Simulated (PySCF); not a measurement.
## No⁵⁹⁺: ionisation energy

No⁵⁹⁺ [Kr] 4d7 [4d3/2^4 4d5/2^3, M_J = 9/2] → No⁶⁰⁺ [Kr] 4d6 [4d3/2^4 4d5/2^2, M_J = 4], as a difference of total energies. Computed with PySCF 2.14 in an even-tempered Gaussian basis (16 s from 10 bohr⁻², ratio 2.8; 14 p from 13 bohr⁻², ratio 2.8; 9 d from 13 bohr⁻², ratio 2.8; 3 f from 54 bohr⁻², ratio 3), with the two-component X2C-1e Hamiltonian. Correlated levels: [Ar] 3d10 frozen; the 88 highest virtual spinors dropped. "Screened" scales the spin-orbit matrix elements by Boettger's factors to mimic the two-electron term; Breit and QED terms are absent.

```csv
method,ionisation energy (eV)
GHF (spin-free),3911.9
GMP2 (spin-free),3912.2
GHF (screened spin-orbit),3876.2
GMP2 (screened spin-orbit),3876.0
```

Breit and QED terms and the two-electron picture change are absent.

The spin-free rows relax to the high-spin LS determinant and lack the spin-orbit shift.

The labels give the starting determinants; with spin-orbit coupling the two ends relaxed to ⟨J²⟩ = 24.75, ⟨L²⟩ = 16.91, ⟨S²⟩ = 2.70 and ⟨J²⟩ = 20.00, ⟨L²⟩ = 14.15, ⟨S²⟩ = 2.94.

For comparison: 3878 ± 7 eV (theoretical estimate listed by NIST; NIST Atomic Spectra Database, ionization energies).
